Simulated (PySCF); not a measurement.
Several orderings of computed values.

Each SMILES stands for a single optimised conformer of the isolated species, non-relativistic unless stated. Electronic properties by PySCF.

Dipoles, sizes and rotational constants follow the conformer. The torsions of the flexible species, by atom-mapped SMILES:
- `[CH3:1][CH2:2][CH2:3][BH:4][c:5]1[cH:6][cH:7][cH:8][o:9]1`: C1–C2–C3–B4 67°, C2–C3–B4–C5 -158°, C3–B4–C5–C6 -176°
- `[CH3:1][O:2][C:3](=[O:4])[CH2:5][C:6]#[N+:7][GaH3-:8]`: C1–O2–C3–O4 1°, O2–C3–C5–C6 12°
- `[F:1][Si@H:2]([SiH2:3][CH2:4][SiH3:5])[P:6]([SiH3:7])[SiH3:8]`: F1–Si2–Si3–C4 -91°, Si2–Si3–C4–Si5 64°, F1–Si2–P6–Si7 -60°
- `[F:1][CH2:2]/[C:3]([F:4])=[CH:5]/[SiH2:6]`: F1–C2–C3–F4 -123°
- `[N:1]#[C:2][Si:3]([NH2:4])([SH:5])[C:6]#[N:7]`: H–N4–Si3–C2 -94°, H–N4–Si3–C2 61°, H–S5–Si3–C2 -42°
- `[CH3:1][N:2][SiH2:3][NH:4][CH3:5]`: C1–N2–Si3–N4 179°, N2–Si3–N4–C5 177°

The conformers of `C#C[C@H]1CCCB1OC` aren't listed.

**Question.** Rank by static isotropic polarisability, lowest first (CAM-B3LYP/def2-SVPD at PBE0-D3(BJ)/def2-SVP geometries).
A. `CCCBc1ccco1`
B. `COC(=O)CC#[N+][GaH3-]`
C. `C[S][Ti]([CH3])([CH3])[CH3]`
D. `[OH2]->[Ti](<-[OH2])([Cl])([Cl])([Cl])[Cl]`

**Answer.** B (96.6 au), A (103.0 au), C (116.0 au), D (117.6 au).

**Question.** Give the two extremes of that set as polarisability volumes in Å³.

**Answer.** `COC(=O)CC#[N+][GaH3-]`: 14.31 Å³; `[OH2]->[Ti](<-[OH2])([Cl])([Cl])([Cl])[Cl]`: 17.42 Å³.

**Question.** Rank by lowest singlet excitation, highest first (TDDFT CAM-B3LYP/def2-SVPD at PBE0-D3(BJ)/def2-SVP geometries).
A. `[OH2]->[Ti](<-[OH2])([Cl])([Cl])([Cl])[Cl]`
B. `C[S][Ti]([CH3])([CH3])[CH3]`
C. `O=C(OC)CC#[N+][GaH3-]`
D. `o1c(BCCC)ccc1`

**Answer.** C (6.03 eV), D (5.04 eV), B (3.59 eV), A (3.15 eV).

**Question.** Rank by HOMO–LUMO gap, lowest first (CAM-B3LYP/def2-SVPD at PBE0-D3(BJ)/def2-SVP geometries).
A. `COC(=O)CC#[N+][GaH3-]`
B. `[OH2]->[Ti](<-[OH2])([Cl])([Cl])([Cl])[Cl]`
C. `CCCBC1=CC=CO1`
D. `C[S][Ti]([CH3])([CH3])[CH3]`
E. `C#C[C@H]1CCCB1OC`

**Answer.** B (6.74 eV), D (7.51 eV), C (7.75 eV), A (8.80 eV), E (9.32 eV).

**Question.** Rank by lowest triplet excitation (Tamm–Dancoff), lowest first (TDA CAM-B3LYP/def2-SVPD at PBE0-D3(BJ)/def2-SVP geometries).
A. `C#C[C@H]1CCCB1OC`
B. `CCCBC1=CC=CO1`
C. `COC(=O)CC#[N+][GaH3-]`
D. `[OH2]->[Ti](<-[OH2])([Cl])([Cl])([Cl])[Cl]`

**Answer.** D (3.05 eV), B (3.28 eV), A (5.08 eV), C (5.54 eV).

**Question.** Give the two extremes of that set in kJ/mol.

**Answer.** `[OH2]->[Ti](<-[OH2])([Cl])([Cl])([Cl])[Cl]`: 294 kJ/mol; `COC(=O)CC#[N+][GaH3-]`: 535 kJ/mol.

**Question.** Rank by smallest rotational constant, lowest first (GFN2-xTB).
A. `FC/C(F)=C/[SiH2]` [radical]
B. `N#C[Si](N)(S)C#N`
C. `C[N][SiH2]NC` [radical]
D. `F[Si@H]([SiH2]C[SiH3])P([SiH3])[SiH3]`

**Answer.** D (0.402 GHz), B (1.172 GHz), A (1.223 GHz), C (1.664 GHz).

**Question.** By how much do the two ends of that ranking differ?

**Answer.** By 1.262 GHz, between `C[N][SiH2]NC` [doublet state] and `F[Si@H]([SiH2]C[SiH3])P([SiH3])[SiH3]`.

**Question.** Rank by HOMO energy, lowest first (CAM-B3LYP/def2-SVPD at PBE0-D3(BJ)/def2-SVP geometries).
A. `[OH2]->[Ti](<-[OH2])([Cl])([Cl])([Cl])[Cl]`
B. `C1B(OC)[C@H](CC1)C#C`
C. `o1c(BCCC)ccc1`
D. `COC(=O)CC#[N+][GaH3-]`

**Answer.** A (-9.49 eV), D (-8.71 eV), B (-8.36 eV), C (-8.26 eV).

**Question.** Give the two extremes of that set in hartree.

**Answer.** `[OH2]->[Ti](<-[OH2])([Cl])([Cl])([Cl])[Cl]`: -0.349 Eh; `CCCBc1ccco1`: -0.304 Eh.

Timing: 9 timed runs behind this (inputs of 10 to 22 atoms) took 48 s to 8.6 min of wall time each (median 2 min), on one thread of various Arm Neoverse and Intel Xeon processors. Of these: TDDFT PBE0/def2-SVPD (10 atoms), 53 s; TDDFT CAM-B3LYP/def2-SVPD (5 runs, 11 to 20 atoms), 87 s to 8.6 min each. Each time covers all that its run computed. The hosts were shared with other jobs.
